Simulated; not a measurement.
Relaxation of C3H9SeSi (intended: SMILES C[Si](C)(C)[Se]; torsions set: C1-Si2-C3-H9 = 180 deg, C1-Si2-C4-H12 = -60 deg). Method: PBE0/def2-TZVP, unrestricted.

Input:
```yaml
crystal:
  periodic: [false, false, false]
  atoms:
    - { symbol: C, position_ang: [-0.4682, 1.6869, -0.4996] }
    - { symbol: Si, position_ang: [0.0984, 0.0997, 0.3924] }
    - { symbol: C, position_ang: [1.6542, -0.6274, -0.4361] }
    - { symbol: C, position_ang: [-1.3092, -1.1851, 0.4493] }
    - { symbol: Se, position_ang: [0.6469, 0.6597, 2.5608] }
    - { symbol: H, position_ang: [-0.6404, 1.498, -1.555] }
    - { symbol: H, position_ang: [-1.3911, 2.0665, -0.0714] }
    - { symbol: H, position_ang: [0.2815, 2.4683, -0.416] }
    - { symbol: H, position_ang: [1.978, -1.5318, 0.0713] }
    - { symbol: H, position_ang: [1.4613, -0.8765, -1.4757] }
    - { symbol: H, position_ang: [2.4774, 0.081, -0.4052] }
    - { symbol: H, position_ang: [-2.1702, -0.7899, 0.9786] }
    - { symbol: H, position_ang: [-0.9913, -2.0894, 0.9578] }
    - { symbol: H, position_ang: [-1.6275, -1.4598, -0.5514] }
basis:
  gaussian: { orbitals: def2-TZVP }
hamiltonian:
  xc: pbe0
magnetization:
  spin_polarized: true
  initial_magnetization: 1
relax:
  f_tol: 0.004
  max_steps: 150
  escape_saddle: false
```

Output:

```
[...]
integrals: 0.20 GiB planned
1616 factors; their error is unknown
mean field: 2.34 GiB planned
mean field evaluation 1: about -76458.1813 eV, gradient 5.6e1 eV
mean field evaluation 2: about -76443.9330 eV, gradient 6.8e1 eV
mean field evaluation 4: about -76472.1372 eV, gradient 3.9e0 eV
mean field evaluation 8: about -76472.2099 eV, gradient 1.5e-1 eV
mean field evaluation 16: about -76472.6478 eV, gradient 7.0e-4 eV
mean field evaluation 32: about -76472.6470 eV, gradient 3.8e-1 eV
mean field evaluation 64: about -76472.6479 eV, gradient 7.7e-2 eV
mean field -76472.64803420 eV, -2810.3179802344 hartree, gradient 2.5e-10 eV, S^2 0.753921; 2 other end points of the search recorded, 0 dependent functions left out
the calculation of the forces begins
reference -76472.64806804 eV, -2810.3179814779 hartree; 38, 37 occupied and 194, 195 virtual orbitals, 1616 factors
relax step   1: F+E_penalty+E_count = -76472.64803420 eV  Δ(F+E_penalty+E_count) = +0.000e0 eV  max|allowed force component| = 6.100e-1 eV/Å  Δτ_max = 0.0000 Å  (270 SCF iters, accepted)
these checks for a lower state are left out or cut short: starts, cluster_reference, orbital_swaps, neighbouring_geometries, increment
integrals: 0.20 GiB planned
1616 factors; their error is unknown
mean field: 2.34 GiB planned
mean field -76472.69385961 eV, -2810.3196642872 hartree, gradient 3.3e-8 eV, S^2 0.753920; 0 other end points of the search recorded, 0 dependent functions left out
the calculation of the forces begins
reference -76472.69389328 eV, -2810.3196655244 hartree; 38, 37 occupied and 194, 195 virtual orbitals, 1616 factors
relax step   2: F+E_penalty+E_count = -76472.69385961 eV  Δ(F+E_penalty+E_count) = -4.583e-2 eV  max|allowed force component| = 2.616e-1 eV/Å  Δτ_max = 0.0894 Å  (102 SCF iters, accepted)
these checks for a lower state are left out or cut short: starts, cluster_reference, orbital_swaps, neighbouring_geometries, increment
integrals: 0.20 GiB planned
1616 factors; their error is unknown
mean field: 2.35 GiB planned
mean field evaluation 96: about -76472.7009 eV, gradient 1.2e-5 eV
mean field -76472.70086891 eV, -2810.3199218740 hartree, gradient 3.7e-8 eV, S^2 0.753906; 0 other end points of the search recorded, 0 dependent functions left out
the calculation of the forces begins
reference -76472.70090250 eV, -2810.3199231086 hartree; 38, 37 occupied and 194, 195 virtual orbitals, 1616 factors
relax step   3: F+E_penalty+E_count = -76472.70086891 eV  Δ(F+E_penalty+E_count) = -7.009e-3 eV  max|allowed force component| = 5.247e-2 eV/Å  Δτ_max = 0.0272 Å  (107 SCF iters, accepted)
these checks for a lower state are left out or cut short: starts, cluster_reference, orbital_swaps, neighbouring_geometries, increment
integrals: 0.20 GiB planned
1616 factors; their error is unknown
mean field: 2.35 GiB planned
mean field -76472.70154992 eV, -2810.3199469008 hartree, gradient 2.2e-8 eV, S^2 0.753908; 0 other end points of the search recorded, 0 dependent functions left out
the calculation of the forces begins
reference -76472.70158351 eV, -2810.3199481353 hartree; 38, 37 occupied and 194, 195 virtual orbitals, 1616 factors
relax step   4: F+E_penalty+E_count = -76472.70154992 eV  Δ(F+E_penalty+E_count) = -6.810e-4 eV  max|allowed force component| = 1.990e-2 eV/Å  Δτ_max = 0.0154 Å  (103 SCF iters, accepted)
these checks for a lower state are left out or cut short: starts, cluster_reference, orbital_swaps, neighbouring_geometries, increment
integrals: 0.20 GiB planned
1616 factors; their error is unknown
mean field: 2.35 GiB planned
mean field evaluation 128: about -76472.7017 eV, gradient 1.9e-5 eV
mean field -76472.70172530 eV, -2810.3199533458 hartree, gradient 2.6e-8 eV, S^2 0.753909; 0 other end points of the search recorded, 0 dependent functions left out
the calculation of the forces begins
reference -76472.70175889 eV, -2810.3199545803 hartree; 38, 37 occupied and 194, 195 virtual orbitals, 1616 factors
relax step   5: F+E_penalty+E_count = -76472.70172530 eV  Δ(F+E_penalty+E_count) = -1.754e-4 eV  max|allowed force component| = 1.926e-2 eV/Å  Δτ_max = 0.0134 Å  (101 SCF iters, accepted)
these checks for a lower state are left out or cut short: starts, cluster_reference, orbital_swaps, neighbouring_geometries, increment
integrals: 0.20 GiB planned
1616 factors; their error is unknown
mean field: 2.35 GiB planned
mean field -76472.70175983 eV, -2810.3199546147 hartree, gradient 7.0e-6 eV, S^2 0.753908; 0 other end points of the search recorded, 0 dependent functions left out
the calculation of the forces begins
reference -76472.70179342 eV, -2810.3199558492 hartree; 38, 37 occupied and 194, 195 virtual orbitals, 1616 factors
relax step   6: F+E_penalty+E_count = -76472.70175983 eV  Δ(F+E_penalty+E_count) = -3.453e-5 eV  max|allowed force component| = 5.937e-3 eV/Å  Δτ_max = 0.0063 Å  (55 SCF iters, accepted)
these checks for a lower state are left out or cut short: starts, cluster_reference, orbital_swaps, neighbouring_geometries, increment
integrals: 0.20 GiB planned
1616 factors; their error is unknown
mean field: 2.35 GiB planned
mean field evaluation 160: about -76472.7018 eV, gradient 9.0e-6 eV
mean field -76472.70177048 eV, -2810.3199550062 hartree, gradient 6.7e-8 eV, S^2 0.753908; 0 other end points of the search recorded, 0 dependent functions left out
the calculation of the forces begins
reference -76472.70180407 eV, -2810.3199562406 hartree; 38, 37 occupied and 194, 195 virtual orbitals, 1616 factors
relax step   7: F+E_penalty+E_count = -76472.70177048 eV  Δ(F+E_penalty+E_count) = -1.065e-5 eV  max|allowed force component| = 1.810e-3 eV/Å  Δτ_max = 0.0050 Å  (100 SCF iters, accepted)
integrals: 0.20 GiB planned
1616 factors; their error is unknown
mean field: 2.35 GiB planned
mean field evaluation 192: about -76472.7018 eV, gradient 2.3e-3 eV
mean field -76472.70177048 eV, -2810.3199550062 hartree, gradient 6.7e-8 eV, S^2 0.753908; 3 other end points of the search recorded, 0 dependent functions left out
the calculation of the forces begins
reference -76472.70180407 eV, -2810.3199562406 hartree; 38, 37 occupied and 194, 195 virtual orbitals, 1616 factors
Total energy: -76472.70180407 eV, -2810.3199562406 hartree
Atom 0 at    -0.450931     1.656190    -0.496536 Å, force    -0.000753     0.000604    -0.000356 eV/Å
Atom 1 at     0.105565     0.107644     0.394488 Å, force     0.000124    -0.000149    -0.001810 eV/Å
Atom 2 at     1.624259    -0.603665    -0.435765 Å, force    -0.001291    -0.000222    -0.000868 eV/Å
Atom 3 at    -1.275932    -1.159514     0.458228 Å, force     0.000273     0.000064     0.001039 eV/Å
Atom 4 at     0.559765     0.584183     2.590378 Å, force    -0.000198     0.000040     0.000128 eV/Å
Atom 5 at    -0.681704     1.431567    -1.542688 Å, force     0.000251    -0.000201     0.000465 eV/Å
Atom 6 at    -1.343611     2.076052    -0.028456 Å, force     0.000478    -0.000251     0.000299 eV/Å
Atom 7 at     0.328688     2.421445    -0.481713 Å, force     0.000054    -0.000287    -0.000119 eV/Å
Atom 8 at     1.955443    -1.512825     0.070148 Å, force     0.000373    -0.000197     0.000162 eV/Å
Atom 9 at     1.407637    -0.848144    -1.480501 Å, force     0.000157     0.000170     0.000592 eV/Å
Atom 10 at     2.451661     0.109666    -0.422701 Å, force     0.000069     0.000203     0.000720 eV/Å
Atom 11 at    -2.164081    -0.758194     0.950253 Å, force     0.000148     0.000096     0.000160 eV/Å
Atom 12 at    -0.965853    -2.062516     0.987755 Å, force    -0.000176    -0.000283    -0.000229 eV/Å
Atom 13 at    -1.551106    -1.441689    -0.563090 Å, force     0.000492     0.000414    -0.000183 eV/Å
Dipole moment:    -0.094727    -0.098109    -0.413410 e Å
```

Vibrations at the relaxed geometry, end of the output:

```
Atom 6 at    -1.343611     2.076052    -0.028456 Å, force     0.000466    -0.000323     0.000347 eV/Å
Atom 7 at     0.328688     2.421445    -0.481713 Å, force     0.000057    -0.000348    -0.000130 eV/Å
Atom 8 at     1.955443    -1.512825     0.070148 Å, force     0.000390    -0.000197     0.000212 eV/Å
Atom 9 at     1.407637    -0.848144    -1.480501 Å, force     0.000172     0.000246     0.000570 eV/Å
Atom 10 at     2.451662     0.109666    -0.422701 Å, force     0.000073     0.000150     0.000700 eV/Å
Atom 11 at    -2.164081    -0.758194     0.950253 Å, force     0.000044    -0.000018     0.000146 eV/Å
Atom 12 at    -0.965854    -2.062516     0.987755 Å, force    -0.000283    -0.000385    -0.000223 eV/Å
Atom 13 at    -1.551106    -1.441689    -0.563090 Å, force     0.000478     0.000430    -0.000179 eV/Å
Dipole moment:    -0.094725    -0.098108    -0.413411 e Å
Vibrations: 108.54 141.39 146.07 161.77 170.48 194.17 212.86 213.60 366.91 624.66 667.24 684.39 694.64 720.28 744.27 859.13 859.68 863.42 1264.29 1267.86 1278.22 1433.14 1436.58 1443.32 1444.20 1448.96 1461.99 3043.29 3044.99 3045.78 3124.65 3126.32 3127.80 3141.95 3142.42 3146.30 cm⁻¹, zero-point energy 3.028658 eV
```

Outcome: the intended bonds are there; minimum. <S²> = 0.75. Bonds are judged by distance (1.2 times the sum of covalent radii, 1.32 for bridging hydrogen, 1.5 where pieces are held stiffly; atoms across a flat four-ring of two O, N, S or halogen bridges, and doubly bridged s-block atoms, are not joined).
